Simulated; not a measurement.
One start relaxed at several levels (unnamed code in def2-TZVP; the program runs unrestricted): FeO, multiplicity 7.

```xyz
2

Fe     0.0093     0.0277    -0.8764
O     -0.0093    -0.0277     0.8764
```
Charge 0, spin multiplicity 7.

Bonds are judged by distance (1.2 times the sum of covalent radii, 1.32 for bridging hydrogen, 1.5 where pieces are held stiffly; atoms across a flat four-ring of two O, N, S or halogen bridges, and doubly bridged s-block atoms, are not joined).

The multiplicity alone is fixed; the levels may sit in different spatial states.

```csv
level,first stationary point,lowering from it (kcal/mol),final structure,point group,Fe–O bonds (Å),lowest mode (cm⁻¹),"rough cost (core-s, shared machine)"
PBE,minimum,0.0,same bonds,C∞v,1.685,812,40
r2SCAN,minimum,0.0,same bonds,C∞v,1.669,852,60
B3LYP (VWN5),minimum,0.0,same bonds,C∞v,1.680,820,50
PBE0,minimum,0.0,same bonds,C∞v,…,…,60
```

Task: Estimate the withheld PBE0 entries.

Result: 
- PBE0, Fe–O bonds (Å): 1.660
- PBE0, lowest mode (cm⁻¹): 864

PBE: At this level the state lies 25.1 kcal/mol above the end found at multiplicity 5.
PBE, r2SCAN: At the end point <S²> = 12.01.
r2SCAN: At this level the state lies 17.0 kcal/mol above the end found at multiplicity 5.
B3LYP (VWN5): At this level the state lies 21.6 kcal/mol above the end found at multiplicity 5.
B3LYP (VWN5), PBE0: At the end point <S²> = 12.02.
PBE0: At this level the state lies 17.2 kcal/mol above the end found at multiplicity 5.
